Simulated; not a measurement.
One start relaxed at several levels (unnamed code in def2-TZVP; PBE unrestricted, r2SCAN unrestricted, B3LYP (VWN5) unrestricted, PBE0 unrestricted): [TiBr3]+, multiplicity 1.

```xyz
4

Ti    -0.3815     0.3366     0.6389
Br    -1.4895    -1.4138    -0.4021
Br     0.1407     1.7229    -1.1701
Br     1.7303    -0.6458     0.9333
```
Charge +1, spin multiplicity 1.

Bonds are judged by distance (1.2 times the sum of covalent radii, 1.32 for bridging hydrogen, 1.5 where pieces are held stiffly; atoms across a flat four-ring of two O, N, S or halogen bridges, and doubly bridged s-block atoms, are not joined).

```csv
level,first stationary point,lowering from it (kcal/mol),final structure,point group,Br–Ti bonds (Å),lowest mode (cm⁻¹),"rough cost (core-s, shared machine)"
PBE,minimum,0.0,"same bonds, pyramidal, angles summing to 332°",C3v,2.279 to 2.280,84,300
r2SCAN,minimum,0.0,"same bonds, pyramidal, angles summing to 333°",C3v,2.268,86,500
B3LYP (VWN5),minimum,0.0,"same bonds, pyramidal, angles summing to 339°",C3v,2.275,77,600
PBE0,minimum,0.0,___,C3v,___,80,700
```

Q: Estimate the withheld PBE0 entries.

A: 
- PBE0, final structure: same bonds, pyramidal, angles summing to 336°
- PBE0, Br–Ti bonds (Å): 2.255

No other multiplicity that converged ends lower. At the end point <S²> = 0.00.
